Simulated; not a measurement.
Stepwise reaction of `BN(C)C` with hydrogen fluoride, as a gas-phase model of exchange steps in deposition or etching. ΔE in kJ/mol; ΔG adds harmonic PBE0-D4 terms to CCSD(T)/CBS, at 1 bar.

Program: an electronic-structure code. Geometries: PBE0-D4/def2-TZVP. ΔE: electronic, gas phase. CCSD(T)/CBS adds triple-zeta CCSD(T) − MP2 to the extrapolated MP2 energy (def2 sets, frozen cores). This one scheme is used for every species. DFT in def2-TZVPP. B3LYP here is the variant with VWN-RPA as its local correlation; programs differ in this. One conformer a species, not always the lowest.

```json
{"step": "1", "reaction": "`BN(C)C` + H–F → `CN(C)BF` + H₂", "PBE-D4": "-112.3", "B3LYP-D4": "-116.9", "ωB97M-V": "-116.1", "CCSD(T)/CBS": "-107.9", "ΔG(600 K)": "-111.1"}
{"step": "2", "reaction": "`CN(C)BF` + H–F → `CN(C)B(F)F` + H₂", "PBE-D4": "-112.1", "B3LYP-D4": "-118.2", "ωB97M-V": "-118.3", "CCSD(T)/CBS": "-110.5", "ΔG(600 K)": "-106.5"}
```

Q: By hand: ΔE of the 2 steps together at CCSD(T)/CBS.

A: (-107.9) + (-110.5) = -218.4 kJ/mol, or -109.2 kJ/mol a step.

In ΔE the steps differ by no more than 2.6 kJ/mol. All are downhill at CCSD(T)/CBS. ΔG lies between -111.1 and -106.5 kJ/mol a step. PBE-D4 differs from CCSD(T)/CBS by -4.4 to -1.6 kJ/mol a step. Isolated molecules leave out the surface, adducts and barriers. Largest T1 diagnostic: 0.012.

Wall-clock times of runs on species here (2 to 12 atoms): PBE-D4/def2-TZVPP single point (5 runs), 0.1 to 6.5 s each; PBE0-D4/def2-TZVP vibrational analysis (5 runs), 0.15 s to 5 min each. They ran on 2 to 4 threads of Arm Neoverse V1 or Intel Xeon 6975P-C (where recorded). Some hosts were shared, and the program was a development build.
